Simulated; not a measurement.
Values are calculated unless marked as measured or tabulated.
Question: These are the eigenvalues of the occupied orbitals of an atom or ion with whole-number occupations (hartree). Code: a radial shooting solver on a logarithmic mesh with Libxc functionals. Model: scalar-relativistic Kohn-Sham, BLYP, spin-polarised, spherical densities, finite nucleus; Fermi nuclear charge, rms radius of each element as measured or else 0.836 A^(1/3) + 0.57 fm.

orbital  eigenvalue
1s up     -3628.199
1s down   -3628.055
2s up     -742.8216
2s down   -742.7432
2p up     -647.7716
2p down   -647.6522
3s up     -255.2199
3s down   -255.0914
3p up     -228.0253
3p down   -227.8798
3d up     -202.5240
3d down   -202.3897
4s up     -123.4309
4s down   -122.7813
4p up     -113.1989

Which element is it, and in what charge state? The configuration may be excited. Open shells, if any, are filled with parallel spins first.

Answer: Z = 85, astatine, charge +52: At52+ in [Ar] 3d10 4s2 4p3. The list shows which subshells hold electrons but not how many an open one holds; the 1s level, -3628.2 hartree, gives Z - s = 85.2 by -(Z - s)^2/2, which with screening and relativity narrows Z to a few neighbours, and the depths of the outer levels then fix element, charge and occupations together.

The run behind this took 0.17 s (wall time) on one thread (processor not recorded).
